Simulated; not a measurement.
**Telling isomers of CH10NSi2+ apart by their spectra**

These gas-phase data were calculated for one isomer of CH10NSi2+ at PBE0-D3(BJ)/def2-SVP (harmonic, unscaled wavenumbers; equilibrium rotational constants with average atomic masses):

- rotational constants: 5.025, 2.558, 1.94 GHz
- all wavenumbers above 1500 cm⁻¹: 3547, 3541, 3439, 3176, 3160, 3059, 2280, 2273, 2261, 2243, 1617, 1615

Candidates:

(1) `C[SiH2][NH2+][SiH3]`, a singlet
(2) `C[Si@H]([NH3+])[SiH3]`, a singlet

Question: Assign the data to one candidate and say why.

Answer: Candidate (2). 3 modes lie between 3250 and 3800 cm⁻¹, one for each N–H bond, while (1) has 2.

The same quantities for all candidates:

|  | rotational constants (GHz) | wavenumbers above 1500 cm⁻¹ | E above the lowest, PBE0-D3(BJ)/def2-SVP (kcal/mol) |
| --- | --- | --- | --- |
| (1) | 7.01, 2.258, 1.894 | 3513, 3450, 3178, 3162, 3062, 2329, 2325, 2311, 2293, 2292, 1568 | 0.0 |
| (2) | 5.025, 2.558, 1.94 | 3547, 3541, 3439, 3176, 3160, 3059, 2280, 2273, 2261, 2243, 1617, 1615 | 3.8 |

Each candidate is one conformer. Programs: an electronic-structure code.

Run times: 4 timed runs behind this (inputs of 14 atoms) took 17 s to 2.2 min of wall time each, on 2 threads of Intel Xeon Platinum 8488C (Sapphire Rapids). Launch command: `dft run input.yaml --threads 2 --pin off --max-ram 4350MiB --events-out events.jsonl --progress --plain --runs-dir runs`. The hosts were shared, and the program was a development build.
